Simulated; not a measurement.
All-electron atom: the germanium ion Ge31+ in 1s1.

Calculated with a radial shooting solver on a logarithmic mesh with Libxc functionals: Dirac Kohn-Sham, revPBE, spin-unpolarised, spherical densities, finite nucleus; Fermi nuclear charge, rms radius 4.0742 fm.

Energy parts (hartree):
| part | energy |
|---|---|
| total | -517.50107 |
| kinetic | 532.20333 |
| electron-nucleus | -1051.37109 |
| Hartree | 10.18428 |
| exchange-correlation | -8.51760 |

Orbitals (lengths in bohr, moments of r in powers of bohr):
1s1/2: occ. 1; eigenvalue (hartree) -509.4185; <r^4> 0.00002067
2s1/2: occ. 0; eigenvalue (hartree) -125.3754; <r^4> 0.002678
2p1/2: occ. 0; eigenvalue (hartree) -124.6567; <r^4> 0.001578
2p3/2: occ. 0; eigenvalue (hartree) -122.9296; <r^4> 0.001673

The highest occupied level is 1s1/2 at -13862.0 eV. The density falls to 0.001 e/bohr^3 at r = 0.25 bohr.

The calculation behind this took 0.04 s of wall time on one thread (processor not recorded).
